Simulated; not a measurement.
Consider the cleavage of the B–Si bond: `B[SiH2]SC#N` + `O=[C](O)[GeH3]` → `BO[C](=O)[GeH3]` + `N#CS[SiH3]`.

Program: an electronic-structure code. Geometries: PBE0-D4/def2-TZVP. ΔE: electronic, gas phase. CBS: MP2 limit from def2 TZ/QZ plus the TZ coupled-cluster correction, frozen cores. Functionals use def2-TZVPP. B3LYP here is the variant with VWN-RPA as its local correlation; programs differ in this. For Ge outer-core shells are correlated without core-valence functions, which leaves a few kJ/mol of doubt a bond. Scalar relativity is left out up to krypton. One conformer a species, not always the lowest. Close contacts that the SMILES don't draw, and that count in the energies: S···B 2.08 Å in `B[SiH2]SC#N`.

CCSD(T)/CBS gives -1.25 eV.

(1) Another level gave -1.47 eV. Which?
A. LC-ωPBE/def2-TZVPP
B. CCSD/def2-TZVPP
C. BHLYP-D4/def2-TZVPP
D. B3LYP-D4/def2-TZVPP

Largest T1 diagnostic among the species: 0.015.

Results:

(1) C. BHLYP-D4 -1.47, B3LYP-D4 -1.29, CCSD/def2-TZVPP -1.38, LC-ωPBE -1.16 eV.

From r2SCAN to r2SCAN0 (25 % exact exchange), in def2-TZVPP and without D4, ΔE moves by −0.07 eV. In def2-TZVPP, CCSD(T) changes the Hartree–Fock value by +0.65 eV (the triples alone add +0.10 eV) and MP2 changes it by +0.70 eV.

CCSD(T)/CBS has its own doubt, a few kJ/mol and more with outer-core shells, so smaller differences from it don't rank the levels.

Wall-clock times of runs on species here (7 to 10 atoms): LC-wPBE/def2-TZVPP single point (4 runs), 1.8 to 4.2 s each; BHLYP-D4/def2-TZVPP single point (4 runs), 2 to 5.5 s each; PBE0-D4/def2-TZVP relaxation (4 runs), 17 s to 2.2 min each; PBE0-D4/def2-TZVP vibrational analysis (4 runs), 98 s to 3.3 min each. They ran on 2 to 4 threads of Arm Neoverse V1 or Intel Xeon Platinum 8488C. The hosts were shared, and the program was a development build.
